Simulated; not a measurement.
Input:

Input:
```yaml
crystal:
  periodic: [false, false, false]
  atoms:
    - {symbol: Ga, position_ang: [-0.00000000, -0.00000000, -0.77799776]}
    - {symbol: Cl, position_ang: [0.00000000, 0.00000000, 1.41870179]}
basis:
  gaussian:
    orbitals: def2-TZVPD
hamiltonian:
  xc: {name: PBE0}
total_charge: 1
magnetization: {spin_polarized: true, initial_magnetization: 1}
```

### Question
What final total energy does it print?

### Answer
-2384.36881 Eh (PBE0/def2-TZVPD). The basis has 100 functions.

This state (charge 1, doublet) is run at the relaxed geometry of the species with charge 0 and multiplicity 3.
